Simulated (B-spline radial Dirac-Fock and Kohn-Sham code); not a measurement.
## Bh³⁶⁺: scattering cross sections and density moments

System: the Bh³⁶⁺ ion, configuration [Xe] 4f14 5d3 (predicted ground configuration).

Model: configuration-average Dirac-Fock orbitals. Program: a radial atomic solver.

| Quantity | Value |
| --- | --- |
| Sum of ⟨r⟩ | 16.87 bohr |
| Sum of ⟨r²⟩ | 6.383 bohr² |
| Sum of ⟨1/r⟩ | 1014.0 per bohr |
| Langevin diamagnetic susceptibility | -5.06 × 10⁻⁶ cm³/mol |
| Lamb shielding (α²/3)Σ⟨1/r⟩ | 18000 ppm |

Coherent scattering is the Thomson cross section weighted by f₀², without anomalous dispersion; incoherent scattering is Klein-Nishina weighted by S. The Lamb formula is the non-relativistic shielding expression. Electron correlation is left out. A dash stands where the photon energy is too low for the impulse approximation behind that column.

```
hν (keV)  coherent (b)  incoherent (b)  incoherent per electron (b)
       1          3339               –                            –
       5          3028               –                            –
  8.0478          2628           3.913                       0.0551
      10          2359           5.318                       0.0749
      30         825.4           15.91                        0.224
      50         413.5           21.24                        0.299
     200         44.12           24.82                        0.350
     500         8.508           19.47                        0.274
```

Incoherent scattering overtakes coherent scattering between 200 and 500 keV.

Values without a named source are computed, but for edge energies of neutral atoms, which are taken from tables.
